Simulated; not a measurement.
Species: Eu4+. Configuration: [Kr] 4d10 4f5 5s1.75 5p6 5d0.25 (fractional occupations, a model configuration).

Method: Dirac Kohn-Sham, PBEsol, spin-unpolarised, spherical densities, point nucleus; open shells fill j = l - 1/2 first; computed with a radial shooting solver on a logarithmic mesh with Libxc functionals.

Energy parts (eV):
| part | energy |
|---|---|
| total | -295104.68 |
| kinetic | 320921.64 |
| electron-nucleus | -721259.87 |
| Hartree | 111696.94 |
| exchange-correlation | -6463.39 |

Orbitals (lengths in bohr, moments of r in powers of bohr; r(90%) holds 90 % of the orbital's charge):
| orbital | occ. | eigenvalue (eV) | <r> | <r^2> | r(90%) | <1/r> |
|---|---|---|---|---|---|---|
| 1s1/2 | 2 | -48354.04 | 0.02232 | 0.0006795 | 0.0404 | 70.22 |
| 2s1/2 | 2 | -7981.751 | 0.09462 | 0.01063 | 0.147 | 16.72 |
| 2p1/2 | 2 | -7575.178 | 0.07909 | 0.007729 | 0.130 | 16.70 |
| 2p3/2 | 4 | -6927.645 | 0.08582 | 0.008967 | 0.139 | 14.82 |
| 3s1/2 | 2 | -1799.674 | 0.2493 | 0.07114 | 0.366 | 6.084 |
| 3p1/2 | 2 | -1624.133 | 0.2389 | 0.06639 | 0.359 | 5.999 |
| 3p3/2 | 4 | -1492.200 | 0.2518 | 0.07353 | 0.377 | 5.525 |
| 3d3/2 | 4 | -1188.291 | 0.2237 | 0.05892 | 0.349 | 5.401 |
| 3d5/2 | 6 | -1159.590 | 0.2277 | 0.06092 | 0.355 | 5.283 |
| 4s1/2 | 2 | -400.2836 | 0.5644 | 0.3597 | 0.811 | 2.548 |
| 4p1/2 | 2 | -332.3789 | 0.5769 | 0.3787 | 0.839 | 2.443 |
| 4p3/2 | 4 | -302.9047 | 0.6057 | 0.4172 | 0.880 | 2.283 |
| 4d3/2 | 4 | -190.9370 | 0.6418 | 0.4775 | 0.963 | 2.070 |
| 4d5/2 | 6 | -185.5936 | 0.6519 | 0.4924 | 0.978 | 2.031 |
| 4f5/2 | 5 | -53.9180 | 0.8174 | 0.8373 | 1.36 | 1.557 |
| 4f7/2 | 0 | -53.1783 | 0.8253 | 0.8538 | 1.38 | 1.542 |
| 5s1/2 | 1.75 | -89.6827 | 1.315 | 1.937 | 1.88 | 1.017 |
| 5p1/2 | 2 | -69.9002 | 1.442 | 2.337 | 2.08 | 0.9175 |
| 5p3/2 | 4 | -65.1890 | 1.514 | 2.578 | 2.18 | 0.8647 |
| 5d3/2 | 0.25 | -37.7702 | 1.944 | 4.293 | 2.87 | 0.6608 |
| 5d5/2 | 0 | -37.2051 | 1.971 | 4.413 | 2.91 | 0.6506 |

The highest occupied level is 5d3/2 at -37.770 eV. The configuration is held as typed, so some empty levels lie below it. The density falls to 0.001 e/bohr^3 at r = 3.18 bohr.

Timing: the run behind this took 0.2 s on one thread (processor not recorded).
